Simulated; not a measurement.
Reactions of `[SeH][SiH2][TeH]`.

Program: an electronic-structure code. Geometries: PBE0-D4/def2-TZVP. ΔE: electronic, gas phase. CBS: MP2 limit from def2 TZ/QZ plus the TZ coupled-cluster correction, frozen cores. This one scheme is used for every species. Double bonds are as drawn, so ΔE can hold a change between cis and trans. DFT in def2-TZVPP. def2 core potentials past Kr. For Se, Te outer-core shells are correlated without core-valence functions, which leaves a few kJ/mol of doubt a bond. Scalar relativity is left out up to krypton. Each species was taken in one conformer, which may not be the lowest.

| reaction | CCSD/CBS(def2) (kJ/mol) | PBE0-D4 (kJ/mol) | CCSD(T)/CBS(def2) (kJ/mol) |
| --- | --- | --- | --- |
| `[SeH][SiH2][TeH]` + `C/C=N/C` → `C/C=N\C[TeH]` + `[SiH3][SeH]` | 107 | 112 | 104 |
| `[SeH][SiH2][TeH]` + `C=N` → `C=N[SiH2][TeH]` + H₂Se | 18 | 20 | 18 |
| `[SeH][SiH2][TeH]` + CH₃SH → `CS[SiH2][SeH]` + H₂Te | 2 | -1 | 1 |
| `[SeH][SiH2][TeH]` + `COC(N)O` → `N[SiH2][TeH]` + `COC(O)[SeH]` | 35 | 39 | 33 |
| `[SeH][SiH2][TeH]` + H₂ → H₂Te + `[SiH3][SeH]` | 40 | 46 | 46 |
| `[SeH][SiH2][TeH]` + `N=C[SiH3]` → `N=C([SiH3])[TeH]` + `[SiH3][SeH]` | 77 | 74 | 72 |
| `[SeH][SiH2][TeH]` + `FC1C=N1` → `FC1([SeH])C=N1` + `[SiH3][TeH]` | 119 | 117 | 117 |
| `[SeH][SiH2][TeH]` + `O[SiH2]F` → `O[SiH](F)[SeH]` + `[SiH3][TeH]` | -4 | -7 | -4 |
| `[SeH][SiH2][TeH]` + CH₃OH → `CO[SiH2][SeH]` + H₂Te | -31 | -20 | -29 |
| `[SeH][SiH2][TeH]` + H₂Se → `[SeH][SiH2][SeH]` + H₂Te | -3 | -3 | -3 |

Largest T1 diagnostic: 0.013, for `N=C([SiH3])[TeH]`.

Wall-clock times of runs on species here (2 to 12 atoms): PBE0-D4/def2-TZVPP single point (24 runs), 0.05 to 21 s each; PBE0-D4/def2-TZVP relaxation (24 runs), 0.15 s to 2.8 min each; CCSD(T)/def2-TZVPP single point (24 runs), 0.1 s to 15 min each; PBE0-D4/def2-TZVP vibrational analysis (19 runs), 0.15 s to 2.9 min each. They ran on 2 to 4 threads of various AMD EPYC, Arm Neoverse and Intel Xeon processors (where recorded). Some hosts were shared, so the times are rough. The program was a development build.
